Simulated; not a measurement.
An input meant for TeF2 (charge 0, singlet).

```yaml
crystal:
  periodic: [false, false, false]
  atoms:
    - {symbol: Te, position_ang: [0.004674, -0.007487, -0.853383]}
    - {symbol: F, position_ang: [1.387508, -0.017822, 0.434488]}
    - {symbol: F, position_ang: [-1.392183, 0.025319, 0.418885]}
basis:
  gaussian: {orbitals: def2-TZVP}
magnetization: {spin_polarized: true, initial_magnetization: 6}
hamiltonian: {xc: {name: BHLYP}, dispersion: d3bjatm}
scf: {omitted_lower_state_checks: [starts]}
output: {forces: true}
```

```sh
$ dft run in.yaml --threads 4 --pin off --events-out ev --progress --plain --max-ram 3916MiB
```

Output, abridged:

```
Functional definition: BHLYP
855 factors; their error is unknown
mean field evaluation 1: about -12701.3841 eV, gradient 1.2e1 eV
mean field evaluation 2: about -12702.2152 eV, gradient 1.2e1 eV
mean field evaluation 4: about -12702.6676 eV, gradient 1.3e0 eV
mean field evaluation 8: about -12702.6574 eV, gradient 2.0e-1 eV
mean field evaluation 16: about -12703.8556 eV, gradient 1.4e0 eV
mean field evaluation 32: about -12703.8720 eV, gradient 6.0e-2 eV
mean field -12703.87217232 eV, -466.8586913389 hartree, gradient 3.7e-9 eV, S^2 12.010475; 1 other end points of the search recorded, 0 dependent functions left out
reference -12703.87230675 eV, -466.8586962793 hartree; 24, 18 occupied and 88, 94 virtual orbitals, 855 factors
WARN: the results are in doubt because the forces break the atoms' symmetry
Total energy: -12703.92865499 eV, -466.8607670386 hartree
Atom 0 at     0.004674    -0.007487    -0.853383 Å, force    -2.550365    -0.067476   -12.331112 eV/Å
Atom 1 at     1.387508    -0.017822     0.434488 Å, force     8.324960    -0.065197     7.410693 eV/Å
Atom 2 at    -1.392183     0.025319     0.418885 Å, force    -5.774595     0.132672     4.920418 eV/Å
Dipole moment:     0.377546     0.019054     0.503852 e Å
In doubt: the forces break the atoms' symmetry
Checks for a lower state left out: starts
```

**Question.** Something in this input is off. What?

**Answer.** The spin is set far too high (6 unpaired electrons typed, 0 in the singlet as meant). Self-consistency was reached. The result belongs to that input, not to the species as meant. The program marks the result for the charge 0 septet as doubtful (asymmetric forces).

The run behind this (3 atoms in its input) took 33 s (wall time) on 4 threads of Intel Xeon at 2.5 GHz. The host was shared, and the program was a development build.
